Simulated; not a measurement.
Molecule: C₄H₉O, net charge 0, doublet state. It need not be the lowest isomer of its formula. 
Geometry from a B3LYP-D3(BJ)/def2-TZVP optimisation:
```xyz
14

C      1.6947     0.8120    -0.4399
C      0.5805    -0.1282    -0.1642
C     -0.7969     0.4951    -0.4065
C     -1.9429    -0.4922    -0.2229
O      0.6900    -0.6796     1.1588
H      1.5462     1.7056    -1.0304
H      2.6965     0.5570    -0.1217
H      0.6737    -1.0125    -0.8115
H     -0.9165     1.3456     0.2737
H     -0.8111     0.9058    -1.4209
H     -1.9274    -0.9207     0.7792
H     -2.9083    -0.0066    -0.3740
H     -1.8674    -1.3156    -0.9373
H      0.7815     0.0587     1.7735
```
Charge 0, spin multiplicity 2.

Atomisation energy built up term by term with the program (kcal/mol; UHF references for open shells; valence terms freeze the core; atomic spin-orbit terms are left out). Basis-set limits of correlation are two-point, X^-3; Hartree-Fock from the larger set.

| term | basis | kcal/mol |
|---|---|---|
| Hartree-Fock | cc-pVQZ | 962.98 |
| CCSD correlation | CBS(cc-pVTZ,cc-pVQZ) | 310.32 |
| (T) | CBS(cc-pVTZ,cc-pVQZ) | 17.96 |
| core correlation | cc-pwCVTZ | 4.72 |
| scalar relativity (X2C) | cc-pVTZ-DK against cc-pVTZ | -1.00 |
| sum: De |  | 1295.0 |

(T) makes 1.4 % of the CCSD(T) atomisation energy; under 5 % is typical of single-reference molecules.
